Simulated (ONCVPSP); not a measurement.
**How hard is this scandium ONCV potential?**

scandium, optimised norm-conserving Vanderbilt (ONCV), made with ONCVPSP 4.0.1 (PBE, scalar-relativistic). Core [Ne], reference 3s2 3p6 3d1 4s2. Waves: 3s+4s: rc 1.90 bohr, ncon 4, nbas 7, qcut 7.8 1/bohr, 2 projectors; 3p: rc 1.40 bohr, ncon 3, nbas 8, qcut 7.7 1/bohr, 2 projectors, debl 0.6 Ha; 3d: rc 2.95 bohr, ncon 5, nbas 10, qcut 5.7 1/bohr, 2 projectors, debl 0.6 Ha. Local part: polynomial inside 1.05 bohr (lpopt 5, dvloc0 3 Ha). Core correction: none.

In the p channel the program set the typed energies aside and used -1.236, 0.250 Ha.

Task: For each optimised wave give the share of its norm inside rc, the residual kinetic energy above qcut (Ha) and the cutoffs (Ha) for errors of 10, 1, 0.1 and 0.01 mHa per electron.

Result:

```csv
wave,norm inside rc,residual KE,10 mHa,1 mHa,0.1 mHa,0.01 mHa
3s,0.962,4.6e-08,9.1,15.8,20.1,23.5
4s,0.057,4.5e-08,3.8,13.2,19.0,23.3
3p,0.731,1.1e-06,13.0,17.0,20.4,23.2
p projector 2,0.078,1.1e-06,10.7,15.2,18.8,21.8
3d,0.851,2.0e-06,10.0,12.2,13.8,15.3
d projector 2,0.142,8.2e-06,9.8,12.5,14.3,17.0
```

The occupied waves need 17 Ha and 20 Ha for 1 and 0.1 mHa. 1 of 4 tests not solved or not reliable.

The ONCVPSP run behind this took 4.7 s of wall time on one thread (processor not recorded).
